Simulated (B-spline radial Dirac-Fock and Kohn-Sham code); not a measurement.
Width and fluorescence yield of the M3 (3p3/2) hole, Pb to Pu

Model: one-electron (LDA, Dirac) transition rates at Dirac-Fock energies. Program: an atomic code on a B-spline grid. Free neutral atoms. Recommended widths: Campbell and Papp (2001); yields: xraylib tables.

| Z | element | Γ (eV) | recommended Γ | ω | Coster-Kronig yield |
| --- | --- | --- | --- | --- | --- |
| 82 | Pb | 10.8 | 8.70 | 0.00610 | 0.825 |
| 83 | Bi | 10.8 | 8.60 | 0.00657 | 0.820 |
| 84 | Po | 10.9 | 8.50 | 0.00706 | 0.816 |
| 85 | At | 11.2 | 8.40 | 0.00748 | 0.813 |
| 86 | Rn | ? | ? | ? | ? |
| 87 | Fr | 11.6 | 8.20 | 0.00839 | 0.809 |
| 88 | Ra | 11.0 | 8.20 | 0.00954 | 0.793 |
| 89 | Ac | 11.2 | 8.00 | 0.0101 | 0.789 |
| 90 | Th | 10.4 | 8.00 | 0.0117 | 0.767 |
| 91 | Pa | 10.6 | 7.90 | 0.0123 | 0.765 |
| 92 | U | 10.8 | 7.90 | 0.0130 | 0.763 |
| 93 | Np | 11.0 | – | 0.0136 | 0.760 |
| 94 | Pu | 11.2 | – | 0.0143 | 0.758 |

Q: What does the model give for Rn?

A: Γ = 11.4 eV, ω = 0.00792, Coster-Kronig yield 0.811; the recommended width is 8.30 eV.

Values without a named source are computed, but for edge energies of neutral atoms, which are taken from tables.
